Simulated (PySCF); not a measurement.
Species: CH9NOSi2.
Z-matrix (Å and degrees, PBE0-D3(BJ)/def2-SVP geometry), rows numbered from 1:
```
C 
N   1  1.4575
Si  2  1.7489  1  116.49
Si  2  1.7389  1  120.49  3   172.71
O   4  1.6664  2  115.35  1   -92.94
H   1  1.1044  2  111.40  3    51.60
H   1  1.1060  2  112.73  3   -69.10
H   1  1.1016  2  110.80  3   170.39
H   3  1.4972  2  110.19  1   -59.05
H   3  1.4984  2  111.56  1    59.85
H   3  1.4906  2  108.16  1  -179.61
H   4  1.4834  2  109.39  1   150.56
H   4  1.4962  2  105.39  1    28.73
H   5  0.9615  4  116.91  2    66.87
```

All values: wB97X-D/def2-SVPD (PySCF, non-relativistic), on one gas-phase PBE0-D3(BJ)/def2-SVP geometry that isn't relaxed in the solvent. The solvent is an IEF-PCM continuum (Bondi radii, 1.10 Å for H, scaled by 1.2), and excitations are vertical TDDFT with non-equilibrium linear response and a frozen core. Only the electrostatic response of the medium enters.

Gas-phase singlets (H = HOMO, L = LUMO):

| state | E (eV) | λ (nm) | f | leading configurations |
| --- | --- | --- | --- | --- |
| S1 | 6.454 | 192 | 0.005 | H→L 71%, H→L+1 25% |
| S2 | 7.173 | 173 | 0.068 | H→L+1 58%, H→L 21% |
| S3 | 7.317 | 169 | 0.012 | H→L+3 50%, H→L+2 16% |
| S4 | 7.470 | 166 | 0.023 | H→L+2 61%, H→L+4 22% |
| S5 | 7.788 | 159 | 0.024 | H→L+6 35%, H→L+4 26% |

Q: Give the list for acetone (ε = 20.49), n² = 1.85.

A: 
```json
{"state": "S1", "E (eV)": "6.468", "λ (nm)": "192", "f": "0.003", "leading configurations": "H→L 69%, H→L+1 24%", "change by rank (eV)": "+0.014"}
{"state": "S2", "E (eV)": "7.218", "λ (nm)": "172", "f": "0.067", "leading configurations": "H→L+1 43%, H→L 21%", "change by rank (eV)": "+0.045"}
{"state": "S3", "E (eV)": "7.249", "λ (nm)": "171", "f": "0.043", "leading configurations": "H→L+3 35%, H→L+2 32%", "change by rank (eV)": "-0.068"}
{"state": "S4", "E (eV)": "7.462", "λ (nm)": "166", "f": "0.026", "leading configurations": "H→L+2 33%, H→L+4 32%", "change by rank (eV)": "-0.008"}
{"state": "S5", "E (eV)": "7.734", "λ (nm)": "160", "f": "0.064", "leading configurations": "H→L+5 26%, H→L+3 23%", "change by rank (eV)": "-0.054"}
```

Q: How do the frontier levels move from gas to acetone?

A: 
| orbital | gas (eV) | solvent (eV) | change (eV) |
| --- | --- | --- | --- |
| LUMO+2 | 2.33 | 2.46 | +0.13 |
| LUMO+1 | 2.25 | 2.32 | +0.07 |
| LUMO | 1.75 | 1.96 | +0.21 |
| HOMO | -9.07 | -8.95 | +0.12 |
| HOMO-1 | -10.79 | -10.75 | +0.04 |
| HOMO-2 | -11.28 | -11.19 | +0.09 |
| HOMO-3 | -11.61 | -11.57 | +0.04 |

The HOMO–LUMO gap goes from 10.83 to 10.91 eV. Rows go by rank; for LUMO+1 and LUMO+2 the atom shares or the degeneracy differ between the runs, so the row needn't follow one orbital.

Hardware: one thread, Arm Neoverse V2 (aarch64), no GPU, shared host with 32 logical CPUs at a one-minute load of 13. Cost: 17 s of wall time, 0.90 GiB resident at most. This is the whole response run at wB97X-D/def2-SVPD in acetone, SCF included.
